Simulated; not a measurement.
Reactions of `CN[BH][AlH2]`.

Computed with an electronic-structure code on PBE0-D4/def2-TZVP structures; ΔE is electronic, products minus reactants. CCSD(T)/CBS is the MP2 limit (def2-TZVPP, def2-QZVPP) plus CCSD(T) − MP2 in def2-TZVPP, frozen cores. This one scheme is used for every species. Functionals use def2-TZVPP. For Ga, Ge, Se outer-core shells are correlated without core-valence functions, which leaves a few kJ/mol of doubt a bond. Scalar relativity is left out up to krypton. Each species was taken in one conformer, which may not be the lowest. Close contacts that the SMILES don't draw, and that count in the energies: H···Al 1.95 Å in `BN([SiH3])[CH2][AlH2]`; Se···Al 2.75 Å in `[AlH2][BH]C[SeH]`.

```tsv
reaction	CCSD(T)/CBS(def2) (kcal/mol)
`CN[BH][AlH2]` + `BN([SiH3])CC` → `BN([SiH3])[CH2][AlH2]` + `CBNC`	-19.3
`CN[BH][AlH2]` + `[CH3][GaH][NH2]` → `[NH2][GaH][AlH2]` + `CBNC`	?
`CN[BH][AlH2]` + H₂O → `[OH][AlH2]` + `BNC`	?
`CN[BH][AlH2]` + `C[NH][GeH3]` → `CN[BH][GeH3]` + `C[NH][AlH2]`	-31.4
`CN[BH][AlH2]` + `FCS` → `F[BH][AlH2]` + `CNCS`	0.9
`CN[BH][AlH2]` + `[SiH3]C[SeH]` → `[AlH2][BH]C[SeH]` + `CN[SiH3]`	19.2
```

Problem. Fill in the missing values. (Estimate.)

Solution. The program gave: `CN[BH][AlH2]` + `[CH3][GaH][NH2]` → `[NH2][GaH][AlH2]` + `CBNC`: -14.5 kcal/mol; `CN[BH][AlH2]` + H₂O → `[OH][AlH2]` + `BNC`: -41.3 kcal/mol.

Largest T1 diagnostic: 0.015, for `[NH2][GaH][AlH2]`.

Wall times of runs on species here (3 to 15 atoms): PBE0-D4/def2-TZVPP single point (18 runs), 0.2 to 7 s each; PBE0-D4/def2-TZVP vibrational analysis (15 runs), 0.8 s to 7.2 min each. They ran on 2 to 4 threads of various AMD EPYC, Arm Neoverse and Intel Xeon processors (where recorded). Some hosts were shared, and the program was a development build.
